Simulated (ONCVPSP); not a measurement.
**Pseudopotential generation for Po (Z = 84): ONCV, revPBE, scalar-relativistic.**

Po, optimised norm-conserving Vanderbilt (ONCV), made with ONCVPSP 4.0.1 (revPBE, scalar-relativistic). Core [Kr] 4d10 4f14, reference 5s2 5p6 5d10 6s1 6p5. Waves: 5s+6s: rc 1.15 bohr, ncon 3, nbas 7, qcut 9.4 1/bohr, 2 projectors; 5p+6p: rc 1.40 bohr, ncon 4, nbas 7, qcut 12.1 1/bohr, 2 projectors; 5d: rc 1.65 bohr, ncon 3, nbas 8, qcut 10.6 1/bohr, 2 projectors, debl 3.4 Ha. Local part: polynomial inside 0.80 bohr (lpopt 5, dvloc0 0 Ha). Core correction: none.

All-electron outer shells of the reference configuration (revPBE, scalar-relativistic, ld1.x):

```csv
shell,level (eV),outermost node (bohr),outermost maximum (bohr)
4d,-460.63,0.18,0.38
4f,-174.80,–,0.34
5s,-173.57,0.43,0.76
5p,-107.85,0.47,0.83
5d,-34.77,0.50,0.99
6s,-17.82,0.96,1.79
6p,-6.22,1.10,2.27
```

Results:

* Cutoffs needed: 45 Ha and 54 Ha (the cutoffs (Ha) at which the residual kinetic energy of the hardest occupied pseudo-wave falls to 1 and 0.1 mHa per electron)
* Ghost test: ghosts flagged at negative energy: s at -127.0 eV; GHOST(+) flagged for p at 296.4 eV; a true bound ghost makes a file unfit for plane-wave use
* Largest excitation error: -24 meV (all-electron minus pseudo) for 5s2 5p6 5d9 6s2 6p4, out of 4 test configurations

Generation and tests took about 3.8 s on one core of a shared server CPU.
